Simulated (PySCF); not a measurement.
Isomers of C8H12N2, mass 136.100 u with the commonest isotopes. Theory: PBE0/pcSseg-1 in PySCF (dipole) on a GFN2-xTB geometry, gas phase. One conformer each, none proved a minimum here; rigid rotors.

Task: Order these by radius of gyration √(Σ m r²/M), largest first.
A. `[CH:1]#[C:2][C@@H:3]([C:4]#[N:5])[CH2:6][CH2:7][CH2:8][NH:9][CH3:10]` with C2–C3–C6–C7 175°, C3–C6–C7–C8 -66°, C6–C7–C8–N9 70°, C7–C8–N9–C10 180°
B. `[CH2:1]=[CH:2]/[C:3]([CH3:4])=[N:5]\[N:6]=[C:7](/[CH3:8])[CH:9]=[CH2:10]` with C1–C2–C3–C4 1°, C3–N5–N6–C7 102°, N6–C7–C9–C10 176°
C. `[CH2:1]=[CH:2][n:3]1[cH:4][cH:5][c:6]([CH:7]([CH3:8])[CH3:9])[n:10]1` with C1–C2–N3–C4 180°, C5–C6–C7–C8 -61°
D. `[CH3:1][c:2]1[cH:3][cH:4][c:5]([CH:6]([CH3:7])[CH3:8])[n:9][n:10]1` with C4–C5–C6–C7 119°
E. `[CH2:1]=[CH:2][CH2:3][n:4]1[n:5][cH:6][cH:7][c:8]1[CH2:9][CH3:10]` with C1–C2–C3–N4 131°, C2–C3–N4–N5 106°, C7–C8–C9–C10 91°
F. `[CH:1]#[C:2][CH2:3][NH:4][N:5]=[C:6]1[CH2:7][CH2:8][CH2:9][CH2:10]1` with C2–C3–N4–N5 -159°, C3–N4–N5–C6 -161°, N5–C6–C7–C8 -175°, C6–C7–C8–C9 -27°, C7–C8–C9–C10 39°, C8–C9–C10–C6 -35°

Result: F (2.792 Å), B (2.603 Å), A (2.444 Å), C (2.374 Å), D (2.321 Å), E (2.222 Å).

Task: Order these by rotational constant A, largest first.
A. `[CH:1]#[C:2][C@@H:3]([C:4]#[N:5])[C@H:6]([CH3:7])[CH2:8][NH:9][CH3:10]` with C2–C3–C6–C7 -67°, C3–C6–C8–N9 -55°, C6–C8–N9–C10 -80°
B. `[CH3:1][c:2]1[cH:3][cH:4][c:5]([CH:6]([CH3:7])[CH3:8])[n:9][n:10]1` with C4–C5–C6–C7 119°
C. `[CH:1]#[C:2][CH2:3][NH:4][N:5]=[C:6]1[CH2:7][CH2:8][CH2:9][CH2:10]1` with C2–C3–N4–N5 -159°, C3–N4–N5–C6 -161°, N5–C6–C7–C8 -175°, C6–C7–C8–C9 -27°, C7–C8–C9–C10 39°, C8–C9–C10–C6 -35°
D. `[CH2:1]=[CH:2]/[C:3]([CH3:4])=[N:5]\[N:6]=[C:7](/[CH3:8])[CH:9]=[CH2:10]` with C1–C2–C3–C4 1°, C3–N5–N6–C7 102°, N6–C7–C9–C10 176°
E. `[CH:1]#[C:2][C@@H:3]([C:4]#[N:5])[CH2:6][CH2:7][CH2:8][NH:9][CH3:10]` with C2–C3–C6–C7 175°, C3–C6–C7–C8 -66°, C6–C7–C8–N9 70°, C7–C8–N9–C10 180°
F. `[CH2:1]=[CH:2][n:3]1[cH:4][cH:5][c:6]([CH:7]([CH3:8])[CH3:9])[n:10]1` with C1–C2–N3–C4 180°, C5–C6–C7–C8 -61°

Result: C (4692 MHz), B (3313 MHz), F (3028 MHz), D (2924 MHz), E (1778 MHz), A (1708 MHz).

Task: Order these by out-of-plane moment Σ m c² = (Ia + Ib − Ic)/2, largest first.
A. `[CH:1]#[C:2][CH2:3][NH:4][N:5]=[C:6]1[CH2:7][CH2:8][CH2:9][CH2:10]1` with C2–C3–N4–N5 -159°, C3–N4–N5–C6 -161°, N5–C6–C7–C8 -175°, C6–C7–C8–C9 -27°, C7–C8–C9–C10 39°, C8–C9–C10–C6 -35°
B. `[CH2:1]=[CH:2][CH2:3][n:4]1[n:5][cH:6][cH:7][c:8]1[CH2:9][CH3:10]` with C1–C2–C3–N4 131°, C2–C3–N4–N5 106°, C7–C8–C9–C10 91°
C. `[CH:1]#[C:2][C@@H:3]([C:4]#[N:5])[C@H:6]([CH3:7])[CH2:8][NH:9][CH3:10]` with C2–C3–C6–C7 -67°, C3–C6–C8–N9 -55°, C6–C8–N9–C10 -80°
D. `[CH3:1][c:2]1[cH:3][cH:4][c:5]([CH:6]([CH3:7])[CH3:8])[n:9][n:10]1` with C4–C5–C6–C7 119°
E. `[CH:1]#[C:2][C@@H:3]([C:4]#[N:5])[CH2:6][CH2:7][CH2:8][NH:9][CH3:10]` with C2–C3–C6–C7 175°, C3–C6–C7–C8 -66°, C6–C7–C8–N9 70°, C7–C8–N9–C10 180°
F. `[CH2:1]=[CH:2][n:3]1[cH:4][cH:5][c:6]([CH:7]([CH3:8])[CH3:9])[n:10]1` with C1–C2–N3–C4 180°, C5–C6–C7–C8 -61°
G. `[CH2:1]=[CH:2]/[C:3]([CH3:4])=[N:5]\[N:6]=[C:7](/[CH3:8])[CH:9]=[CH2:10]` with C1–C2–C3–C4 1°, C3–N5–N6–C7 102°, N6–C7–C9–C10 176°

Result: E (128.13 u·Å²), C (114.92 u·Å²), G (60.07 u·Å²), D (55.45 u·Å²), F (54.11 u·Å²), B (44.14 u·Å²), A (14.91 u·Å²).

| SMILES | point group | Ia (u·Å²) | Ib (u·Å²) | Ic (u·Å²) | κ | μa (D) | μb (D) | μc (D) |
| --- | --- | --- | --- | --- | --- | --- | --- | --- |
| Cc1ccc(C(C)C)nn1 | Cs | 152.53 | 636.19 | 677.82 | -0.96 | 0.57 | 3.62 | 0.00 |
| C=C/C(C)=N\N=C(/C)C=C | C1 | 172.85 | 809.71 | 862.41 | -0.97 | 0.56 | 1.23 | 1.45 |
| C#C[C@@H](C#N)[C@H](C)CNC | C1 | 295.96 | 563.71 | 629.82 | -0.79 | 3.25 | 2.86 | 1.20 |
| C#CCNN=C1CCCC1 | C1 | 107.71 | 968.11 | 1046.01 | -0.98 | 0.87 | 1.30 | 1.03 |
| C=CCn1nccc1CC | C1 | 290.17 | 426.05 | 627.95 | -0.19 | 1.54 | 2.09 | 0.32 |
| C#C[C@@H](C#N)CCCNC | C1 | 284.21 | 656.58 | 684.53 | -0.94 | 2.81 | 2.89 | 1.35 |
| C=Cn1ccc(C(C)C)n1 | Cs | 166.88 | 654.17 | 712.82 | -0.95 | 0.38 | 1.65 | 0.00 |

Time and hardware: 7 timed runs behind this (PBE0/pcSseg-1 NMR shielding; inputs of 22 atoms) took 31 s to 3.2 min of wall time each (median 49 s), on one thread of various AMD EPYC and Arm Neoverse processors (where recorded). Some hosts were shared with other jobs.
